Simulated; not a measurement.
Exchange energies: the exact (Fock) value of the Kohn-Sham orbitals and density-functional approximations, as 100 (|E| - |E exact|)/|E exact|, negative where the magnitude is too small. Species: B3+ [He]; Ac+ [Rn] 7s2. Calculated with a radial shooting solver on a logarithmic mesh with Libxc functionals: non-relativistic Kohn-Sham, LDA (Slater exchange, Perdew-Wang correlation), spin-polarised, spherical densities, point nucleus. Every spin shell is full or empty, so the densities are truly spherical. Functionals are evaluated on that one density, not self-consistently.

functional	B3+	Ac+
exact (hartree)	-2.87054	-408.090
LDA	-14.06	-3.66
B88	-0.52	+0.03
PBE	-1.72	-0.37
revPBE	-0.25	-0.29
PW86	+0.09	-0.45
WC	-3.72	-0.62
SOGGA	-6.27	-1.76
B86b	-0.76	-0.04
G96	-0.12	+0.44
APBE	-0.15	+0.19
TPSS	+0.17	-0.49
r2SCAN	+0.19	-0.24
Tao-Mo	+0.26	-0.87
TASK	+0.19	-1.79

Of two timed runs behind this, the shorter took 0.1 s of wall time and the longer 0.44 s, on one thread of Intel Xeon Platinum 8259CL. The hosts were shared with other jobs, which can slow a run.
